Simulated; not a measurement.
Geometry optimisation, DFT PBE, scalar-relativistic, plane waves, PAW.

The input (input.yaml):

```yaml
crystal:
  lattice:
    - [11.518769, 0.0, 0.0]
    - [3.83959, 6.650365, 0.0]
    - [0.0, 0.0, 18.128765]
  atoms:
    - { symbol: H, position: [0.11111112, 0.16666666, 0.05516096] }
    - { symbol: H, position: [0.44444446, 0.16666666, 0.05516096] }
    - { symbol: H, position: [0.77777781, 0.16666666, 0.05516096] }
    - { symbol: H, position: [0.11111112, 0.66666663, 0.05516096] }
    - { symbol: H, position: [0.44444446, 0.66666663, 0.05516096] }
    - { symbol: H, position: [0.77777781, 0.66666663, 0.05516096] }
    - { symbol: Si, position: [0.11111112, 0.16666666, 0.13790239] }
    - { symbol: Si, position: [0.44444446, 0.16666666, 0.13790239] }
    - { symbol: Si, position: [0.77777781, 0.16666666, 0.13790239] }
    - { symbol: Si, position: [0.11111112, 0.66666663, 0.13790239] }
    - { symbol: Si, position: [0.44444446, 0.66666663, 0.13790239] }
    - { symbol: Si, position: [0.77777781, 0.66666663, 0.13790239] }
    - { symbol: Si, position: [-0.11111111, 0.33333332, 0.18113495] }
    - { symbol: Si, position: [0.22222223, 0.33333332, 0.18113495] }
    - { symbol: Si, position: [0.55555558, 0.33333332, 0.18113495] }
    - { symbol: Si, position: [-0.11111111, 0.83333329, 0.18113495] }
    - { symbol: Si, position: [0.22222223, 0.83333329, 0.18113495] }
    - { symbol: Si, position: [0.55555558, 0.83333329, 0.18113495] }
    - { symbol: Si, position: [-0.11111111, 0.33333332, 0.31083264] }
    - { symbol: Si, position: [0.22222223, 0.33333332, 0.31083264] }
    - { symbol: Si, position: [0.55555558, 0.33333332, 0.31083264] }
    - { symbol: Si, position: [-0.11111111, 0.83333329, 0.31083264] }
    - { symbol: Si, position: [0.22222223, 0.83333329, 0.31083264] }
    - { symbol: Si, position: [0.55555558, 0.83333329, 0.31083264] }
    - { symbol: Si, position: [0.0, 0.0, 0.35406521] }
    - { symbol: Si, position: [0.33333335, 0.0, 0.35406521] }
    - { symbol: Si, position: [0.66666669, 0.0, 0.35406521] }
    - { symbol: Si, position: [0.0, 0.49999997, 0.35406521] }
    - { symbol: Si, position: [0.33333335, 0.49999997, 0.35406521] }
    - { symbol: Si, position: [0.66666669, 0.49999997, 0.35406521] }
    - { symbol: F, position: [0.33333335, 0.0, 0.44839044] }
    - { symbol: F, position: [0.66666669, 0.0, 0.44839044] }
    - { symbol: F, position: [0.0, 0.49999997, 0.44839044] }
    - { symbol: F, position: [0.33333335, 0.49999997, 0.44839044] }
    - { symbol: F, position: [0.66666669, 0.49999997, 0.44839044] }
    - { symbol: Ge, position: [1.0069501, 0.25381357, 0.43625503], spin: 1.0 }
magnetization:
  spin_polarized: true
basis:
  ecutwfc: 420.0
kpoints:
  mp_grid: { grid: [1, 2, 1] }
hamiltonian:
  xc: pbe
  pseudopotentials: { kind: paw, paw: { folder: soft_1 } }
scf:
  occupations: { method: gaussian, width: 0.05 }
  lower_state_search: "off"
relax:
  f_tol: 0.03
  max_steps: 60
  adjacent_minimum: "off"
  constraints: [{ sites: [0, 1, 2, 3, 4, 5, 6, 7, 8, 9, 10, 11] }]
```

Run as:

```bash
$ dft run input.yaml --threads 4 --pin off --max-ram 10240MiB --backend cpu --events-out ev --progress --plain --runs-dir out
```

Q: Where does it end, and by what steps?

A: The run converged. The force dipped under the threshold on the way, but the program's further checks kept it going. Limits of this set-up: coarse k mesh, thin slab, slab without dipole correction, a typed lattice constant that wasn't relaxed here. After 12 steps the energy has fallen by 2.214 eV; Ge36 moved furthest, 1.35 Å. Parted: Si28–Ge36 (2.38 → 3.61 Å), F33–Ge36 (1.86 → 3.16 Å).

```csv
step,energy less start (eV),largest force component (eV/Å),accepted
0,0.0000,4.806,yes
1,-1.0428,2.820,yes
2,-1.6982,1.138,yes
3,-1.9364,1.050,yes
4,-2.1238,0.495,yes
5,-2.1753,0.162,yes
6,-2.1957,0.113,yes
7,-2.2069,0.040,yes
8,-2.2096,0.093,yes
9,-2.2119,0.065,yes
10,-2.2134,0.029,yes
11,-2.2134,0.029,yes
12,-2.2139,0.015,yes
```

```xyz
36
Lattice="11.5188 0.0000 0.0000 3.8396 6.6504 0.0000 0.0000 0.0000 18.1288" Properties=species:S:1:pos:R:3
H 1.920 1.108 1.000
H 5.759 1.108 1.000
H 9.599 1.108 1.000
H 3.840 4.434 1.000
H 7.679 4.434 1.000
H 11.519 4.434 1.000
Si 1.920 1.108 2.500
Si 5.759 1.108 2.500
Si 9.599 1.108 2.500
Si 3.840 4.434 2.500
Si 7.679 4.434 2.500
Si 11.519 4.434 2.500
Si -0.003 2.214 3.314
Si 3.839 2.218 3.259
Si 7.679 2.219 3.263
Si 1.915 5.545 3.234
Si 5.762 5.541 3.254
Si 9.599 5.548 3.251
Si 0.010 2.220 5.724
Si 3.840 2.237 5.616
Si 7.694 2.243 5.624
Si 1.928 5.569 5.569
Si 5.763 5.566 5.603
Si 9.609 5.590 5.602
Si -0.003 -0.084 6.474
Si 3.836 0.026 6.378
Si 7.703 0.025 6.370
Si 1.943 3.383 6.367
Si 5.764 3.351 6.371
Si 9.591 3.389 6.384
F 3.833 -0.001 8.006
F 7.706 -0.027 7.999
F 2.044 3.518 7.997
F 5.748 3.352 8.001
F 9.486 3.521 8.014
Ge 11.415 1.233 8.424
```

Whether the end is a true minimum wasn't checked by a vibrational analysis.

Run time: 2.4 min on 4 threads of Arm Neoverse V2 (shared host), peak memory 2.9 GiB.
